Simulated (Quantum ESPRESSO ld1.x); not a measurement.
These are the eigenvalues of the occupied orbitals of an atom or ion with whole-number occupations (eV). All-electron calculation, Dirac Kohn-Sham, relativistic LDA (MacDonald-Vosko exchange, VWN5 correlation), spin-unpolarised, spherical densities, point nucleus. Program: ld1.x of Quantum ESPRESSO 7.5.

| orbital | eigenvalue |
|---|---|
| 1s1/2 | -145839.135 |
| 2s1/2 | -28939.422 |
| 2p1/2 | -27995.427 |
| 2p3/2 | -21933.512 |
| 3s1/2 | -8123.494 |
| 3p1/2 | -7700.372 |
| 3p3/2 | -6264.457 |
| 3d3/2 | -5631.384 |
| 3d5/2 | -5356.051 |
| 4s1/2 | -2753.247 |
| 4p1/2 | -2558.258 |
| 4p3/2 | -2160.890 |
| 4d3/2 | -1861.964 |
| 4d5/2 | -1790.897 |
| 4f5/2 | -1396.432 |
| 4f7/2 | -1376.132 |
| 5s1/2 | -1200.188 |
| 5p1/2 | -1115.897 |
| 5p3/2 | -994.995 |
| 5d3/2 | -868.033 |

Which element is it, and in what charge state? The configuration may be excited. Open shells, if any, fill j = l - 1/2 first.

Answer. Z = 101, mendelevium, charge +29: Md29+ in [Xe] 4f14 5d4. The list shows which subshells hold electrons but not how many an open one holds; the 1s level, -5359.5 hartree, gives Z - s = 103.5 by -(Z - s)^2/2, which with screening and relativity narrows Z to a few neighbours, and the depths of the outer levels then fix element, charge and occupations together.

The calculation behind this needed 0.91 s on one thread of Intel Xeon at 2.6 GHz. The host was shared with other jobs.
